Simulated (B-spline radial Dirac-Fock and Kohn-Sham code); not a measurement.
# Cf²⁺: photoemission with 283 eV photons

System: Cf²⁺, [Rn] 5f10.

The run's input, task.json:

```json
{"items": [{
  "Z": 98,
  "q": 2,
  "cfg": [[1, 0, 2], [2, 0, 2], [2, 1, 6], [3, 0, 2], [3, 1, 6], [3, 2, 10], [4, 0, 2], [4, 1, 6], [4, 2, 10], [4, 3, 14], [5, 0, 2], [5, 1, 6], [5, 2, 10], [5, 3, 10], [6, 0, 2], [6, 1, 6]],
  "A": 251,
  "rrms": 5.8435,
  "do": ["binding", "quiet", "photo"],
  "hv": [31.2, 46.1, 48.1, 60.4, 112.0, 151.0, 163.0, 171.0, 254.0, 283.0, 305.0, 316.0, 484.0, 588.0, 3250.0, 3400.0, 7180.0, 9410.0, 17500.0, 21400.0, 25700.0, 26900.0, 32400.0, 103000.0]
}]}
```

Run with: `python xray_run.py task.json out`

Calculated with a radial finite-basis atomic code, using independent-particle photoionisation in a Dirac-Hartree-Slater potential with a Latter tail, all multipoles, thresholds from Dirac-Fock ΔSCF. The asymmetry parameter β is from the dipole term alone. Kinetic energies are from the vacuum level. Open shells are spread statistically over j, without multiplet splitting.

```tsv
subshell	electrons	binding (eV)	kinetic (eV)	σ (kb)	β
5p3/2	4	278.8	4.22	319	-0.47
5d3/2	4	160.6	122.4	136	0.90
5d5/2	6	148.1	134.9	177	0.03
5f5/2	4.29	22.79	260.2	44.9	-0.97
5f7/2	5.71	21.06	261.9	70.3	-0.88
6s	2	78.99	204.0	22.4	0.33
6p1/2	2	53.61	229.4	24.1	0.39
6p3/2	4	39.96	243.0	52.9	-0.16
```

Branching ratios of the spin-orbit partners (statistical value in brackets): 5d 1.30 (1.50), 5f 1.57 (1.33), 6p 2.19 (2.00).

Run: 5.2 s of CPU time on 1 thread of Neoverse-V2 (shared host), peak memory 0.47 GiB.
